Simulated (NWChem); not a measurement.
```csv
,SMILES,formula,geometry optimised at
A,[OH][Sb]([OH])[OH],SbH3O3,PBE0/def2-SVP
B,[F][Mg][SiH3],MgSiH3F,PBE0/def2-SVP
C,[OH][In]([OH])[OH],InH3O3,PBE0/def2-SVP
D,[CH3][Ti](=[O])[OH],CH4O2Ti,PBE0/def2-SVP
```

Rank by vertical ionisation energy (ΔSCF), lowest first, as NWChem gives it at PBE0/def2-SVP; def2 core potentials past Kr. Flexible species stand in one conformer each, which need not be the lowest.

D (9.57 eV), B (9.81 eV), A (10.11 eV), C (10.58 eV)
